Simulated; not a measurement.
Someone proposes this structure and relaxes it. [C2H7OSi]+, multiplicity 3.

```xyz
11

C      1.7110    -0.4624     0.1333
Si     0.0425     0.3059    -0.0925
C     -1.6859    -0.4548     0.0923
O      0.2136     1.8328    -0.4241
H      2.1835    -0.2626     1.0533
H      1.7234    -1.5723     0.0257
H      2.4244    -0.0737    -0.6642
H     -2.3355    -0.2912    -0.7512
H     -2.2019    -0.0479     0.9741
H     -1.6352    -1.5418     0.2161
H     -0.4398     2.5680    -0.5627
```
Charge +1, spin multiplicity 3.

### Question
What does the optimisation end at, by PBE/def2-TZVP, unrestricted as run?

### Answer
After 20 energy evaluations the energy has fallen by 51.8 kcal/mol and the intended bonds are there. The end point (Cs): minimum.

Final geometry:
```xyz
11

C      1.4928    -0.4964     0.1617
Si    -0.0135     0.3564    -0.8334
C     -1.4590    -0.5833     0.1740
O     -0.0585     1.9069    -0.3138
H      1.3947    -0.2378     1.2221
H      1.4378    -1.5694    -0.0509
H      2.3281     0.0184    -0.3417
H     -2.3272    -0.1332    -0.3360
H     -1.3771    -0.3016     1.2299
H     -1.3334    -1.6534    -0.0216
H     -0.0845     2.6933    -0.8902
```

At this level the state lies 74.2 kcal/mol above the end found at multiplicity 1. At the end point <S²> = 2.00. Bonds are judged by distance (1.2 times the sum of covalent radii, 1.32 for bridging hydrogen, 1.5 where pieces are held stiffly; atoms across a flat four-ring of two O, N, S or halogen bridges, and doubly bridged s-block atoms, are not joined).

The first relaxation and Hessian took around 7 core-minutes (rough).
